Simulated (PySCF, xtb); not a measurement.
hexafluoro-2-butyne (C4F6), SMILES FC(F)(F)C#CC(F)(F)F.

Harmonic wavenumbers (cm⁻¹) from xtb with GFN2-xTB at its own minimum, in rising order: 9, 74, 74, 146, 146, 282, 399, 399, 412, 412, 542, 542, 556, 556, 560, 701, 870, 1053, 1053, 1072, 1073, 1122, 1216, 2392.

Problem. What does PBE-D3(BJ)/def2-SVP (PySCF) give at its own minimum? (The exact figures need the calculation; the answer reports its results.)

Solution. 3, 74, 74, 188, 188, 286, 416, 416, 463, 463, 586, 586, 615, 615, 618, 751, 890, 1156, 1156, 1168, 1168, 1208, 1267, 2328. Paired by order, the mean absolute difference is 48 cm⁻¹ and the zero-point energies are 22.4 and 23.9 kcal/mol.
